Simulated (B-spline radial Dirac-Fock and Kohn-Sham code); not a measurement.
Level of theory: Dirac-Fock densities; a radial finite-basis atomic code.

**Question.** This computed X-ray form factor belongs to an atom or ion in its tabulated ground configuration. Which?

```tsv
sin θ/λ (Å⁻¹)	f₀
0.04	3.000
0.05	3.000
0.06	3.000
0.08	3.000
0.1	3.000
0.12	2.999
0.15	2.999
0.18	2.999
2.98	2.653
```

**Answer.** Au⁷⁶⁺, with 3 electrons in [He] 2s1. f₀ tends to the number of electrons as s goes to zero, which the first rows give only roughly, and the rate of fall reflects the nuclear charge, 79.

**Question.** This computed X-ray form factor belongs to an atom or ion in its tabulated ground configuration. Which?

```tsv
sin θ/λ (Å⁻¹)	f₀
0.06	9.978
0.09	9.950
0.14	9.879
0.17	9.823
0.41	9.027
0.51	8.550
0.99	5.829
2.38	1.720
2.96	1.356
```

**Answer.** Ti¹²⁺, with 10 electrons in [He] 2s2 2p6. f₀ tends to the number of electrons as s goes to zero, which the first rows give only roughly, and the rate of fall reflects the nuclear charge, 22.

**Question.** This computed X-ray form factor belongs to an atom or ion in its tabulated ground configuration. Which?

```tsv
sin θ/λ (Å⁻¹)	f₀
0.05	70.839
0.2	68.503
0.45	59.983
0.5	57.904
1	38.690
1.2	33.164
1.6	25.026
4	9.879
5	7.233
```

**Answer.** Cf²⁷⁺, with 71 electrons in [Xe] 4f14 5d3. f₀ tends to the number of electrons as s goes to zero, which the first rows give only roughly, and the rate of fall reflects the nuclear charge, 98.
